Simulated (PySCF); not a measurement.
**Dipole response of Ra⁴⁴⁺ (radium, charge +44)**

[Kr] 4d8, high-spin 3F determinant. All numbers are calculated (PySCF 2.14, the non-relativistic Hamiltonian (point nucleus), in an even-tempered Gaussian basis (18 s from 5.2 bohr⁻², ratio 2.5; 12 p from 6.7 bohr⁻², ratio 2.5; 9 d from 6.7 bohr⁻², ratio 2.5; 4 f from 32 bohr⁻², ratio 2.7; 3 g from 48 bohr⁻², ratio 2.7)). Coupled (time-dependent) response in atomic units; α is the mean over directions.

```
method  mean α (bohr³)  C₆ (like pair)      S(−4)
  PBE0         0.01531        0.003395  0.0001101
```

S(−4) is the Cauchy moment in α(ω) = α(0) + S(−4) ω² + …

Spin-orbit coupling is absent.

α(iu) at PBE0:

```
u (hartree)  α(iu) (bohr³)
          0        0.01531
       2.00        0.01489
       4.00        0.01385
       8.00        0.01141
       12.0       0.009421
       16.0       0.007944
       20.0       0.006830
       30.0       0.005002
       40.0       0.003916
       60.0       0.002702
        100       0.001622
```

For an ion, C₆ is the dispersion term alone; charge-induced terms of lower order in 1/R come first.

A non-relativistic calculation at this Z misses sizeable relativistic shifts. Spin-orbit coupling is strong in this species (close to jj coupling), so the high-spin LS determinant is a model state, not a physical level.
